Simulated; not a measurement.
The numbers below are computed, except where a source is named.
Exchange energies: the exact (Fock) value of the Kohn-Sham orbitals and density-functional approximations, in hartree. Species: Sb [Kr] 4d10 5s2 5p3; Cd2+ [Kr] 4d10; Hg [Hg]; Mo [Kr] 4d5 5s1; Tc2+ [Kr] 4d5. Code: a radial shooting solver on a logarithmic mesh with Libxc functionals. Model: non-relativistic Kohn-Sham, exchange-only LDA, spin-polarised, spherical densities, point nucleus. Every spin shell is full or empty, so the densities are truly spherical. Functionals are evaluated on that one density, not self-consistently.

| functional | Sb | Cd2+ | Hg | Mo | Tc2+ |
|---|---|---|---|---|---|
| exact | -163.596 | -148.329 | -344.861 | -119.645 | -123.900 |
| LDA | -155.73 | -141.01 | -331.88 | -113.48 | -117.48 |
| revPBE | -163.12 | -147.91 | -344.09 | -119.39 | -123.56 |
| RPBE | -163.21 | -147.99 | -344.20 | -119.46 | -123.63 |
| PW86 | -163.27 | -148.06 | -343.64 | -119.60 | -123.76 |
| OPTX | -165.64 | -150.11 | -351.51 | -120.94 | -125.22 |
| G96 | -164.17 | -148.84 | -346.58 | -120.11 | -124.31 |
| APBE | -164.10 | -148.79 | -345.83 | -120.14 | -124.32 |
| TPSS | -163.12 | -147.93 | -343.49 | -119.46 | -123.63 |
| revTPSS | -162.09 | -146.98 | -341.86 | -118.65 | -122.80 |
| SCAN | -163.87 | -148.59 | -345.13 | -119.95 | -124.15 |
| TASK | -159.96 | -145.00 | -338.65 | -116.90 | -121.03 |

Time and hardware: 5 timed runs behind this took 0.26 to 0.44 s of wall time each (median 0.29 s), on one thread (processor not recorded).
